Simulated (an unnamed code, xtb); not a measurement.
# Relative energy of two isomers of C5H10BCl

We compare a, `CC/C=C(/C)BCl`, a singlet, with b, `C=C(BCl)CCC`, a singlet. Both are isolated molecules in the gas phase, relaxed with B3LYP-D3(BJ)/def2-SVP, each in the lowest conformer that the search found.

Runs give these differences E(b) − E(a): GFN2-xTB +0.133 eV; HF/STO-3G +0.100 eV (at GFN2-xTB geometries); r2SCAN-D4/def2-SVP +0.104 eV (at GFN2-xTB geometries).

Question: Estimate E(b) − E(a) at the level CCSD(T)/def2-SVP + ΔMP2/def2-TZVPP.

Answer: Too close to call at this level: CCSD(T)/def2-SVP + ΔMP2/def2-TZVPP gives E(b) − E(a) = +0.035 eV.

Level by level:

```
                             level               geometry  E(b) − E(a) (eV)  departure from the last row (eV)  job, with rough time for the two
                          GFN2-xTB               GFN2-xTB              +0.133                            +0.098                      optimisation
                         HF/STO-3G               GFN2-xTB              +0.100                            +0.065               single point, 0.4 s
                r2SCAN-D4/def2-SVP               GFN2-xTB              +0.104                            +0.068               single point, 4.2 s
             B3LYP-D3(BJ)/def2-SVP  B3LYP-D3(BJ)/def2-SVP              +0.071                            +0.036                optimisation, 68 s
                       HF/def2-SVP  B3LYP-D3(BJ)/def2-SVP              +0.028                            −0.007           part of the CCSD(T) run
                      MP2/def2-SVP  B3LYP-D3(BJ)/def2-SVP              +0.040                            +0.004           part of the CCSD(T) run
                  CCSD(T)/def2-SVP  B3LYP-D3(BJ)/def2-SVP              +0.027                            −0.009                      single point
CCSD(T)/def2-SVP + ΔMP2/def2-TZVPP  B3LYP-D3(BJ)/def2-SVP              +0.035                                                  single point, 89 s
```

As drawn, both hold the same kinds of bond in the same numbers. Structure a has 2 methyl groups, b 1.

The largest departure from CCSD(T)/def2-SVP + ΔMP2/def2-TZVPP is that of GFN2-xTB, 0.098 eV. The last row adds to CCSD(T) the change of the MP2 difference between the two basis sets, here +0.009 eV.

With thermal terms from frequencies at re-optimised GFN2-xTB minima (ideal gas, soft modes damped towards free rotors, one conformer each, 298.15 K, 1 atm): the zero-point term adds +0.011 eV; ΔH is +0.036 and ΔG +0.053 eV.

The correlated steps freeze 11 core orbitals. Codes used: unnamed code, xtb 6.7.1; the last row on 4 threads of Arm Neoverse V1 on a shared host.
